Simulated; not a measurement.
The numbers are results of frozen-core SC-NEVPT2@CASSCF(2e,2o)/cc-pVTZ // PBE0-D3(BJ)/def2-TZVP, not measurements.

Input:
```yaml
crystal:
  periodic: [false, false, false]
  atoms:
    - { symbol: F, position_ang: [2.64676, 0.43015, 0.281908] }
    - { symbol: Si, position_ang: [1.54956, -0.623008, -0.255207] }
    - { symbol: Si, position_ang: [-0.69434, -0.016521, -0.027685] }
    - { symbol: H, position_ang: [-1.405328, -1.183238, -0.608326] }
    - { symbol: H, position_ang: [-1.017281, 1.220881, -0.787419] }
    - { symbol: H, position_ang: [-1.079372, 0.171736, 1.39673] }
basis:
  gaussian: { orbitals: cc-pVTZ }
correlation:
  method: sc_nevpt2
  active_space: { window: { electrons: 2, orbitals: 2 } }
magnetization:
  spin_polarized: false
  initial_magnetization: 2
```

Output:

```
Functional definition: HF
826 factors; integrals over basis functions are off by at most 1.0e-3 eV
mean field evaluation 1: about -18476.6276 eV, gradient 2.7e1 eV
mean field evaluation 2: about -18476.6410 eV, gradient 2.7e1 eV
mean field evaluation 4: about -18478.9069 eV, gradient 2.9e0 eV
mean field evaluation 8: about -18479.0555 eV, gradient 1.3e-1 eV
mean field -18479.05587247 eV, -679.0927777593 hartree, gradient 2.0e-6 eV, S^2 2.000000; 0 other end points of the search recorded, 0 dependent functions left out
reference -18479.05587247 eV, -679.0927777593 hartree; 21, 19 occupied and 119, 121 virtual orbitals, 826 factors
state -18479.05587247 eV, -679.0927777593 hartree
state -18479.05587247 eV, -679.0927777593 hartree; corrected -18491.47009138 eV, -679.5489918895 hartree
Total energy: -18491.47009138 eV, -679.5489918895 hartree
```
